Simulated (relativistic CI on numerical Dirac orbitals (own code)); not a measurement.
# Rf62+: q coefficients and field-shift factors

Method of calculation: Dirac-Coulomb-Breit CI, orbitals from a KLI potential per configuration, derivatives by finite differences, unscaled Slater integrals, QED left out (own radial code, finite nucleus).

Configurations in the expansion (outside the closed core [Ar] 3d10): 4s2.4p6.4d6, 4s2.4p6.4d5.4f, 4s2.4p4.4d8, 4s.4p6.4d7, 4p6.4d8, 4s2.4p6.4d5.5s, 4s2.4p6.4d4.5s2, 4s.4p6.4d6.5s. Levels of other configurations are missing.

With x = (α/α₀)² − 1 an excitation energy changes as ω = ω₀ + qx; K = 2q/ω₀ is the relative enhancement. Terms are leading LS components, so labels can repeat. The field-shift factor is F = δν/δ⟨r²⟩ for the transition from the lowest level.

Lowest level 4s2.4p6.4d6 3F_4.

| Level | ω₀ (cm⁻¹) | q (cm⁻¹) | K | F (GHz/fm²) |
| --- | --- | --- | --- | --- |
| 4s2.4p6.4d6 3P_2 | 39369 | 5312 | 0.27 | -4.39 |
| 4s2.4p6.4d6 3P_0 | 141435 | 17050 | 0.241 | 4.74 |
| 4s2.4p6.4d6 5D_3 | 819647 | 901400 | 2.2 | 143 |
| 4s2.4p6.4d6 5D_4 | 823595 | 894500 | 2.17 | 145 |
| 4s2.4p6.4d6 5D_1 | 843432 | 903200 | 2.14 | 144 |
| 4s2.4p6.4d6 3G_5 | 869847 | 891400 | 2.05 | 146 |
| 4s2.4p6.4d6 3H_6 | 873718 | 888300 | 2.03 | 148 |
| 4s2.4p6.4d6 3F_2 | 901477 | 898700 | 1.99 | 139 |
| 4s2.4p6.4d6 3D_3 | 912482 | 897900 | 1.97 | 145 |
| 4s2.4p6.4d6 3P_0 | 952070 | 896700 | 1.88 | 144 |
| 4s2.4p6.4d6 3P_1 | 984764 | 905700 | 1.84 | 146 |
| 4s2.4p6.4d6 1G_4 | 988355 | 900300 | 1.82 | 149 |
| 4s2.4p6.4d6 3F_3 | 993357 | 898900 | 1.81 | 147 |
| 4s2.4p6.4d6 1D_2 | 993694 | 908600 | 1.83 | 147 |
| 4s2.4p6.4d6 5D_2 | 1665520 | 1.8e+06 | 2.16 | 285 |
| 4s2.4p6.4d6 5D_0 | 1676726 | 1.797e+06 | 2.14 | 290 |
| 4s2.4p6.4d6 3H_4 | 1699214 | 1.793e+06 | 2.11 | 289 |
| 4s2.4p6.4d6 5D_3 | 1710805 | 1.793e+06 | 2.1 | 287 |
| 4s2.4p6.4d6 3H_5 | 1726225 | 1.791e+06 | 2.07 | 292 |
| 4s2.4p6.4d6 1I_6 | 1747132 | 1.786e+06 | 2.04 | 295 |
| 4s2.4p6.4d6 3F_3 | 1759350 | 1.797e+06 | 2.04 | 290 |
| 4s2.4p6.4d6 3D_1 | 1760073 | 1.793e+06 | 2.04 | 286 |
| 4s2.4p6.4d6 1G_4 | 1779226 | 1.789e+06 | 2.01 | 291 |

At this charge energies of transitions that change n are usually good to better than 1 %, and those within a shell (Δn = 0) to a few per cent.
